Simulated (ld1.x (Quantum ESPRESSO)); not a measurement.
## Building the PAW potential for In (PBE, fully relativistic).

ld1.x (Quantum ESPRESSO) 7.5 was run on this input:

```
&input
   title='In', zed=49., rel=2, dft='PBE', iswitch=3,
   config='[Kr] 4d10 5s1 5p0', rel_dist='average',
   nld=5, rlderiv=2.05, eminld=-9.0, emaxld=5.0, deld=0.04
 /
 &inputp
   pseudotype=3, lpaw=.true., tm=.true., lloc=-1, rcloc=1.70,
   nlcc=.true., new_core_ps=.true.,
   which_augfun='GAUSS', rmatch_augfun=1.15,
   file_pseudopw='In.UPF', file_wfcaegen='ae.wfc', file_wfcncgen='nc.wfc', file_beta='beta', file_chi='chi', file_wfcusgen='us.wfc'
 /
6
5S  1  0   1.00   0.00  1.65  1.90  0.0
5S  1  0   0.00  -0.75  1.65  1.90  0.0
4P  2  1   6.00   0.00  1.55  1.75  0.0
5P  3  1   0.00   0.00  1.55  1.75  0.0
4D  3  2  10.00   0.00  1.30  1.70  0.0
4D  3  2   0.00  -1.85  1.30  1.70  0.0
 &test
   configts(1)='4p6 4d10 5s1 5p0'
 /
```

Command:

```bash
ld1.x < In.in > In.out
```

Resulting log (shortened: banner, matrices, multipoles, cross overlaps and the repeated all-electron block are left out):

```
Program LD1 v.7.5
     --------------------------- All-electron run ----------------------------

     In
     dirac relativistic calculation

     atomic number is 49.00
     dft =PBE   lsd =0 sic =0 latt =0  beta=0.20 tr2=1.0E-14
     Exchange-correlation= PBE
                           (   1   4   3   4   0   0   0)
     mesh =1241 r(mesh) = 100.30140 a.u. xmin = -7.00 dx = 0.01250
     1 Ry =  13.60569312 eV, c = 137.03599908

     n l j   nl                  e(Ry)          e(Ha)          e(eV)
     Spin orbit split results
     1 0 0.5 1S 1( 2.00)     -2039.9558     -1019.9779    -27755.0125
     2 0 0.5 2S 1( 2.00)      -306.4791      -153.2396     -4169.8609
     2 1 0.5 2P 1( 2.00)      -285.8899      -142.9450     -3889.7304
     2 1 1.5 2P 1( 4.00)      -270.3903      -135.1952     -3678.8481
     3 0 0.5 3S 1( 2.00)       -59.2354       -29.6177      -805.9383
     3 1 0.5 3P 1( 2.00)       -50.9283       -25.4642      -692.9154
     3 1 1.5 3P 1( 4.00)       -48.1287       -24.0643      -654.8243
     4 0 0.5 4S 1( 2.00)       -10.1159        -5.0579      -137.6333
     4 1 0.5 4P 1( 2.00)        -7.4041        -3.7021      -100.7384
     4 1 1.5 4P 1( 4.00)        -6.9156        -3.4578       -94.0915
     3 2 1.5 3D 1( 4.00)       -33.4412       -16.7206      -454.9911
     3 2 2.5 3D 1( 6.00)       -32.8677       -16.4338      -447.1876
     4 2 1.5 4D 1( 4.00)        -2.7228        -1.3614       -37.0455
     4 2 2.5 4D 1( 6.00)        -2.6586        -1.3293       -36.1724
     5 0 0.5 5S 1( 1.00)        -1.7395        -0.8698       -23.6673
     5 1 0.5 5P 1( 0.00)        -1.2212        -0.6106       -16.6150
     5 1 1.5 5P 1( 0.00)        -1.1786        -0.5893       -16.0359
     Averaged results
     1 0     1S 1( 2.00)     -2039.9558     -1019.9779    -27755.0125
     2 0     2S 1( 2.00)      -306.4791      -153.2396     -4169.8609
     2 1     2P 1( 6.00)      -275.5569      -137.7784     -3749.1422
     3 0     3S 1( 2.00)       -59.2354       -29.6177      -805.9383
     3 1     3P 1( 6.00)       -49.0619       -24.5310      -667.5213
     4 0     4S 1( 2.00)       -10.1159        -5.0579      -137.6333
     4 1     4P 1( 6.00)        -7.0784        -3.5392       -96.3072
     3 2     3D 1(10.00)       -33.0971       -16.5486      -450.3090
     4 2     4D 1(10.00)        -2.6843        -1.3421       -36.5216
     5 0     5S 1( 1.00)        -1.7395        -0.8698       -23.6673
     5 1     5P 1( 0.00)        -1.1928        -0.5964       -16.2289

     final scf error:  5.2E-15 reached in  26 iterations

     Etot =  -11764.627093 Ry,   -5882.313546 Ha, -160065.905928 eV

     Ekin =   12362.266883 Ry,    6181.133441 Ha,  168197.209509 eV
     Encl =  -28488.436834 Ry,  -14244.218417 Ha, -387604.929115 eV
     Eh   =    4680.512214 Ry,    2340.256107 Ha,   63681.612842 eV
     Exc  =    -318.969355 Ry,    -159.484678 Ha,   -4339.799163 eV

     normalization and overlap integrals

     s(1S/1S) =  1.000000  <r> =   0.0297  <r2> =    0.0012  r(max) =   0.0192
     s(2S/2S) =  1.000000  <r> =   0.1281  <r2> =    0.0194  r(max) =   0.1090
     s(2P/2P) =  1.000000  <r> =   0.1085  <r2> =    0.0145  r(max) =   0.0838
     s(2P/2P) =  1.000000  <r> =   0.1137  <r2> =    0.0158  r(max) =   0.0881
     s(3S/3S) =  1.000000  <r> =   0.3483  <r2> =    0.1389  r(max) =   0.3153
     s(3P/3P) =  1.000000  <r> =   0.3394  <r2> =    0.1339  r(max) =   0.3037
     s(3P/3P) =  1.000000  <r> =   0.3505  <r2> =    0.1426  r(max) =   0.3114
     s(4S/4S) =  1.000000  <r> =   0.8481  <r2> =    0.8146  r(max) =   0.7658
     s(4P/4P) =  1.000000  <r> =   0.9010  <r2> =    0.9288  r(max) =   0.7951
     s(4P/4P) =  1.000000  <r> =   0.9312  <r2> =    0.9922  r(max) =   0.8255
     s(3D/3D) =  1.000000  <r> =   0.3223  <r2> =    0.1235  r(max) =   0.2581
     s(3D/3D) =  1.000000  <r> =   0.3258  <r2> =    0.1261  r(max) =   0.2581
     s(4D/4D) =  1.000000  <r> =   1.1563  <r2> =    1.5926  r(max) =   0.9237
     s(4D/4D) =  1.000000  <r> =   1.1714  <r2> =    1.6353  r(max) =   0.9354
     s(5S/5S) =  1.000000  <r> =   2.3417  <r2> =    6.1827  r(max) =   2.0558
     s(5P/5P) =  1.000000  <r> =   2.7883  <r2> =    8.8005  r(max) =   2.3885
     s(5P/5P) =  1.000000  <r> =   2.8738  <r2> =    9.3371  r(max) =   2.4798

     ------------------------ End of All-electron run ------------------------

     --------------------- Generating PAW atomic setup --------------------

      Generating local potential from pseudized AE potential:
      Matching radius rcloc =   1.7000

      Local pseudo, rcloc= 1.704 Estimated cut-off energy=     8.16 Ry

      Computing core charge for nlcc:

       r > 0.57 : true rho core
      Core charge pseudized with two Bessel functions
      Integrated core pseudo-charge :  17.43

     Fully relativistic calculation: |psi|^2

     Wfc 5S LC norm =  0.99992453 SC norm =  0.00007042 missing  0.00000506
     Speed at rcutus      0.938 a.u.,  v/c =  0.006848,  (v/c)^2 =  0.00004689

     Wfc 4P LC norm =  0.99954472 SC norm =  0.00045523 missing  0.00000005
     Speed at rcutus      0.515 a.u.,  v/c =  0.003761,  (v/c)^2 = -0.00001414

     Wfc 4P LC norm =  0.99956925 SC norm =  0.00043057 missing  0.00000018
     Speed at rcutus      0.535 a.u.,  v/c =  0.003900,  (v/c)^2 = -0.00001521

     Wfc 5P LC norm =  0.99994734 SC norm =  0.00005202 missing  0.00000064
     Speed at rcutus      0.855 a.u.,  v/c =  0.006242,  (v/c)^2 =  0.00003897

     Wfc 5P LC norm =  0.99995014 SC norm =  0.00004168 missing  0.00000818
     Speed at rcutus      0.801 a.u.,  v/c =  0.005846,  (v/c)^2 =  0.00003417

     Wfc 4D LC norm =  0.99971385 SC norm =  0.00028604 missing  0.00000011
     Speed at rcutus      0.617 a.u.,  v/c =  0.004503,  (v/c)^2 =  0.00002028

     Wfc 4D LC norm =  0.99972032 SC norm =  0.00027763 missing  0.00000206
     Speed at rcutus      0.644 a.u.,  v/c =  0.004698,  (v/c)^2 =  0.00002207
      Wfc-us  5S rcutus= 1.884  Estimated cut-off energy=    12.04 Ry
      Wfc-us  5S rcutus= 1.884  Estimated cut-off energy=    13.28 Ry
      Wfc-us  4P rcutus= 1.747  Estimated cut-off energy=    29.06 Ry
      Wfc-us  4P rcutus= 1.747  Estimated cut-off energy=    28.87 Ry
      Wfc-us  5P rcutus= 1.747  Estimated cut-off energy=    22.25 Ry
      Wfc-us  5P rcutus= 1.747  Estimated cut-off energy=    54.33 Ry
      Wfc-us  4D rcutus= 1.704  Estimated cut-off energy=    40.92 Ry
      Wfc-us  4D rcutus= 1.704  Estimated cut-off energy=    40.86 Ry
      Wfc-us  4D rcutus= 1.704  Estimated cut-off energy=    51.74 Ry
      Wfc-us  4D rcutus= 1.704  Estimated cut-off energy=    49.95 Ry

     Required augmentation: GAUSS   radius:    1.150000
     Message from routine us2paw:
     GAUSS augmentation functions are ususally harder than BESSEL; use BESSEL instead unless you have discontinuity in local potential

     Estimated PAW energy = -577.607347 Ryd

     ------------------- End of pseudopotential generation -------------------

     Computing logarithmic derivative in   2.04306
     Computing logarithmic derivative in   2.04306
     Computing the partial wave expansion
     R is outside the sphere for l=    0 j= 0.50
     R is outside the sphere for l=    0 j= 0.50
     R is outside the sphere for l=    1 j= 0.50
     R is outside the sphere for l=    1 j= 0.50
     R is outside the sphere for l=    1 j= 1.50
     R is outside the sphere for l=    1 j= 1.50
     R is outside the sphere for l=    2 j= 1.50
     R is outside the sphere for l=    2 j= 1.50
     R is outside the sphere for l=    2 j= 2.50
     R is outside the sphere for l=    2 j= 2.50

     ---------------------- Testing the pseudopotential ----------------------

     In
     dirac relativistic calculation

     atomic number is 49.00   valence charge is 19.00
     dft = SLA  PW   PBX  PBC   lsd =0 sic =0 latt =0  beta=0.20 tr2=1.0E-14
     mesh =1241 r(mesh) = 100.30140 xmin = -7.00 dx = 0.01250

     n l  j  nl             e AE (Ry)       e PS (Ry)    De AE-PS (Ry)
     2 1 0.5 4P   1( 2.00)       -7.40414       -7.40414        0.00001
     2 1 1.5 4P   1( 4.00)       -6.91560       -6.91561        0.00000
     3 2 1.5 4D   1( 4.00)       -2.72279       -2.72280        0.00001
     3 2 2.5 4D   1( 6.00)       -2.65862       -2.65863        0.00001
     1 0 0.5 5S   1( 1.00)       -1.73951       -1.73952        0.00001
     3 1 0.5 5P   1( 0.00)       -1.22118       -1.22117       -0.00001
     3 1 1.5 5P   1( 0.00)       -1.17862       -1.17862        0.00000

     eps = 1.1E-16  iter =  4

     Etot =  -11764.627093 Ry,   -5882.313546 Ha, -160065.905928 eV
     Etotps =  -577.607369 Ry,    -288.803684 Ha,   -7858.748605 eV

     Ekin =     421.830613 Ry,     210.915307 Ha,    5739.297871 eV
     Encl =    -912.451065 Ry,    -456.225533 Ha,  -12414.529181 eV
     Ehrt =     231.982453 Ry,     115.991227 Ha,    3156.282071 eV
     Ecxc =    -318.969370 Ry,    -159.484685 Ha,   -4339.799365 eV
     (Ecc =     -77.688781 Ry,     -38.844391 Ha,   -1057.009717 eV)

     ---------------------- End of pseudopotential test ----------------------
```

Generation and configuration tests took about 1.9 s on one core of a shared server CPU.
